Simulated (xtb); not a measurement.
Intended: C$_{2}$H$_{7}$N, charge +1, doublet, geometry from GFN2-xTB (a state made from the parent by changing its charge; the spin is typed, not shown lowest), xtb with GFN2-xTB with ALPB(water).

The xtb input:
```
$ xtb mol.xyz --gfn 2 --chrg 1 --uhf 1 --alpb water --json

# file mol.xyz
10

C     1,16462032    0.49450601    0.01295376
C     0.05101631   -0.49634506   -0.14504533
N    -1.22392597   -0.02923642    0.12425339
H     2.12232609    0.03717846   -0.21925933
H     1.02729538    1.35887726   -0.64090065
H     1.20823305    0.88895655    1.03080842
H     0.25043837   -1.41179642    0.46113189
H     0.07477930   -0.95558498   -1.16180745
H    -2.03205693   -0.63143980    0.04244100
H    -1.37735325    0.92949821    0.41036181
```

Output, abridged:

```
   ID    Z sym.   atoms
    1    6 C      1, 2
    2    7 N      3
    3    1 H      4-10

           -------------------------------------------------
          |                Calculation Setup                |
           -------------------------------------------------

           -------------------------------------------------
          |                 G F N 2 - x T B                 |
           -------------------------------------------------

      * Solvation model:               ALPB
        Solvent                        water
        Parameter file                 internal GFN2-xTB/ALPB
        Dielectric constant                8.0200E+01
        Reference state                gsolv [1 M gas/solution]
        Free energy shift                  1.0808E-03 Eh       6.7819E-01 kcal/mol
        Temperature                        2.9815E+02 K
        Density                            1.0000E+00 kg/L
        Solvent mass                       1.8000E+01 g/mol
        Interaction kernel             P16
        Born radius scaling (c1)           1.4744E+00
        Born radii integrator          GBOBC
        Born offset                        0.0000E+00 a0       0.0000E+00 AA
        H-bond correction              true
        Ion screening                  false
        Surface tension                    1.0000E-05 Eh       1.5569E+01 dyn/cm
        Grid points                               230 per atom

          ...................................................
          :                      SETUP                      :
          :.................................................:
          :  # basis functions                  19          :
          :  # atomic orbitals                  19          :
          :  # shells                           13          :
          :  # electrons                        19          :
          :  max. iterations                   250          :
          :  Hamiltonian                  GFN2-xTB          :
          :  restarted?                      false          :
          :  GBSA solvation                   true          :
          :  PC potential                    false          :
          :  electronic temp.          300.0000000     K    :
          :  accuracy                    1.0000000          :
          :  -> integral cutoff          0.2500000E+02      :
          :  -> integral neglect         0.1000000E-07      :
          :  -> SCF convergence          0.1000000E-05 Eh   :
[...]
         :: total energy             -10.341575135287 Eh    ::
[...]
     4   1 H        0.860     0.060     2.212     2.330
     5   1 H        0.925     0.126     1.563     1.955
     6   1 H        0.921     0.124     1.582     1.967
     7   1 H        0.921     0.223     0.990     1.556
     8   1 H        0.921     0.225     0.980     1.549
     9   1 H        0.860     0.271     0.806     1.406
    10   1 H        0.860     0.277     0.785     1.388

 Mol. C6AA /au·bohr⁶  :        487.138991
 Mol. C8AA /au·bohr⁸  :      10120.423907
 Mol. α(0) /au        :         32.914179

Wiberg/Mayer (AO) data.
largest (>0.10) Wiberg bond orders for each atom

 ---------------------------------------------------------------------------
     #   Z sym  total        # sym  WBO       # sym  WBO       # sym  WBO
 ---------------------------------------------------------------------------
     1   6 C    3.979 --     2 C    1.097     4 H    0.964     5 H    0.923
                             6 H    0.916
     2   6 C    3.953 --     3 N    1.248     1 C    1.097     7 H    0.796
                             8 H    0.792
     3   7 N    3.355 --     2 C    1.248     9 H    0.911    10 H    0.905
     4   1 H    0.996 --     1 C    0.964
     5   1 H    0.983 --     1 C    0.923
     6   1 H    0.983 --     1 C    0.916
     7   1 H    0.935 --     2 C    0.796
     8   1 H    0.933 --     2 C    0.792
     9   1 H    0.926 --     3 N    0.911
    10   1 H    0.923 --     3 N    0.905
 ---------------------------------------------------------------------------

Topologies differ in total number of bonds
Writing topology from bond orders to xtbtopo.mol

molecular dipole:
                 x           y           z       tot (Debye)
 q only:       -0.737      -0.437      -0.046
   full:       -0.776      -0.451      -0.042       2.283
molecular quadrupole (traceless):
                xx          xy          yy          xz          yz          zz
 q only:        3.236       0.716       0.291      -0.572       1.107      -3.527
  q+dip:        2.878       0.610       0.684      -0.541       1.251      -3.562
   full:        3.201       0.690       0.395      -0.561       1.177      -3.596

           -------------------------------------------------
          | TOTAL ENERGY              -10.341575135287 Eh   |
          | GRADIENT NORM               0.179607521521 Eh/α |
          | HOMO-LUMO GAP               9.957998801243 eV   |
           -------------------------------------------------

normal termination of xtb
```

### Question
Find the mistake and give the fix.

### Answer
A coordinate of atom 1 has a decimal comma. The run ends without an error, but with the wrong result: -10.34158 Eh against -10.36534 Eh for the correct input (14.91 kcal/mol). Signs: gap 9.96 eV in place of 10.92 eV; gradient norm 0.180 Eh/bohr in place of 0.008 Eh/bohr. Mend: use a decimal point.
```diff
-C     1,16462032    0.49450601    0.01295376
+C      1.16462032     0.49450601     0.01295376
```
